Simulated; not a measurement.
The chlorine ion Cl3+, configuration [Ne] 3s2 3p1 4f1 (not the ground configuration).

All-electron calculation, Dirac Kohn-Sham, exchange-only B88, spin-unpolarised, spherical densities, finite nucleus; open shells fill j = l - 1/2 first; Fermi nuclear charge, rms radius 3.3654 fm. Program: a radial shooting solver on a logarithmic mesh with Libxc functionals.

Energy parts (hartree):
part                   energy
total              -456.81825
kinetic             459.79838
electron-nucleus  -1064.05254
Hartree             173.50468
exchange            -26.06877

Orbitals (lengths in bohr, moments of r in powers of bohr; r(max) is where P^2 peaks):
| orbital | occ. | eigenvalue (hartree) | <1/r> | r(max) | <r> | <r^2> |
|---|---|---|---|---|---|---|
| 1s1/2 | 2 | -103.2902 | 16.68 | 0.05945 | 0.09095 | 0.01113 |
| 2s1/2 | 2 | -11.31241 | 3.323 | 0.3612 | 0.4428 | 0.2329 |
| 2p1/2 | 2 | -9.12849 | 3.238 | 0.2992 | 0.4031 | 0.2023 |
| 2p3/2 | 4 | -9.06534 | 3.213 | 0.3010 | 0.4054 | 0.2045 |
| 3s1/2 | 2 | -2.41228 | 1.027 | 1.204 | 1.358 | 2.106 |
| 3p1/2 | 1 | -1.89772 | 0.9367 | 1.268 | 1.455 | 2.449 |
| 3p3/2 | 0 | -1.89015 | 0.9326 | 1.273 | 1.459 | 2.465 |
| 4f5/2 | 1 | -0.41354 | 0.2678 | 3.804 | 4.285 | 20.69 |
| 4f7/2 | 0 | -0.41353 | 0.2678 | 3.804 | 4.285 | 20.69 |

The highest occupied level is 4f5/2 at -11.253 eV. The configuration is held as typed, so some empty levels lie below it. The electron density at the nucleus is 3606 e/bohr^3. Summed over all electrons, <r^2> = 29.06 bohr^2, which gives a Langevin (diamagnetic) susceptibility term of -23 x 10^-6 cm^3/mol.

The calculation behind this needed 0.08 s of wall time on one thread (processor not recorded).
